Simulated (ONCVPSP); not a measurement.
Pseudopotential generation for Mo (Z = 42): ONCV, PW91, non-relativistic.

ONCVPSP 4.0.1 input, shortened (lines: element, Z, core and valence counts, functional; n l f; lmax; l rc ep ncon nbas qcut; lloc lpopt rc5 dvloc0; l nproj debl; icmod fcfact rcfact), PW91, non-relativistic:

```
  Mo 42.00    8    1  -109134      upf
    1    0    2.00
    2    0    2.00
    2    1    6.00
    3    0    2.00
    3    1    6.00
    3    2   10.00
    4    0    2.00
    4    1    6.00
    4    2    4.00
    3
    0    1.75    0.30    4    8    4.20
    1    1.65    0.33    4    6    4.00
    2    1.75    0.00    3    8    5.00
    3    1.85    0.39    3    6    6.30
    4    5    1.45    2.00
    0    2    2.00
    1    3    0.70
    2    2    2.00
    3    3    3.60
    3    2.00    1.55
```

All-electron outer shells of the reference configuration (PW91, non-relativistic, ld1.x):

```csv
shell,level (eV),outermost node (bohr),outermost maximum (bohr)
4d,-21.18,0.52,1.33
```

**Question.** Does the generator finish with these settings?

**Answer.** No. ONCVPSP 4.0.1 stopped with "optimize: ERROR ps0norm > uunorm, code will stop": the continuity conditions at rc already need more norm inside rc than the all-electron wave has, so norm conservation cannot be met. It happened in the s channel.

Run time: the ONCVPSP run behind this lasted 0.49 s of wall time on one thread (processor not recorded).
